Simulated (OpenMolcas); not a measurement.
# Rn⁵⁺: effect of correlating more closed shells

```json
{
 "Program": "OpenMolcas 26.06",
 "Basis": "ANO-R2 [8s7p5d3f1g]",
 "Scalar Hamiltonian": "X2C, finite nucleus",
 "Active space": "3 electrons in 9 orbitals (RAS2 6s 6p; RAS3 6d, at most 2 electrons)",
 "State averaging": "2S+1 = 4 odd, 1 root; 2S+1 = 2 odd, 11 roots; 2S+1 = 4 even, 3 roots; 2S+1 = 2 even, 9 roots",
 "Spin-orbit coupling": "state interaction with AMFI integrals over the reference wave functions, term energies averaged over their components"
}
```

Methods on the same reference wave functions:
A. RASSCF
B. MS-RASPT2, IPEA 0.25 Eh, imaginary shift 0.1 Eh (closed shells correlated: 5d)
C. MS-RASPT2, IPEA 0.25 Eh, imaginary shift 0.1 Eh (closed shells correlated: 4f 5s 5p 5d)

Energies in cm-1 above 6s2 6p 2P* 1/2.

```json
{"Level": "6s2 6p 2P* 1/2", "A": "0.0", "B": "0.0", "C": "0.0"}
{"Level": "6s2 6p 2P* 3/2", "A": "38237", "B": "38370", "C": "38380"}
{"Level": "6s 6p2 4P 1/2", "A": "103801", "B": "110530", "C": "110840"}
{"Level": "6s 6p2 4P 3/2", "A": "127513", "B": "135910", "C": "136370"}
{"Level": "6s 6p2 4P 5/2 [59 %]", "A": "139575", "B": "146850", "C": "147220"}
{"Level": "6s 6p2 2D 3/2", "A": "156011", "B": "159300", "C": "159440"}
```

Between B and C the level of the table that moves most is 6s 6p2 4P 3/2, by 460 cm-1 (lowest in B, highest in C). Moves below CASPT2's spread within the term are not significant.

The lowest spin-free term lies below A's lowest term by 0.430 hartree in B, 0.722 hartree in C.

What an inner shell adds also hangs on whether the basis holds functions to correlate it.

CASPT2 does not keep the components of a term degenerate, so their means are used; among the terms shown or strongly mixed into the levels shown the widest spread is 140 cm-1 (6s 6p2 2D, C). The run also gave levels led by 6s 6p 6d, which use shells meant for correlation; these and all levels above them are left out. Spin-orbit splittings of 6p shells tend to come out small when the coupling is added on scalar orbitals. Some terms mix strongly with configurations of 6d, whose occupation reaches 0.23 (6s 6p2 2D). Only configurations of the active space appear. The table leaves out levels that lie high or whose names do not pair safely across all columns.

A share in square brackets marks a mixed level and gives the weight of the term that names it, the lowest over the columns. * marks odd parity.

Timing: 3 timed runs behind this took 17 to 28 s of wall time each, on one thread (processor not recorded). Launch command: `OMP_NUM_THREADS=1 MOLCAS_MEM=1689 MOLCAS_PROJECT=a pymolcas a.inp > a.log`.
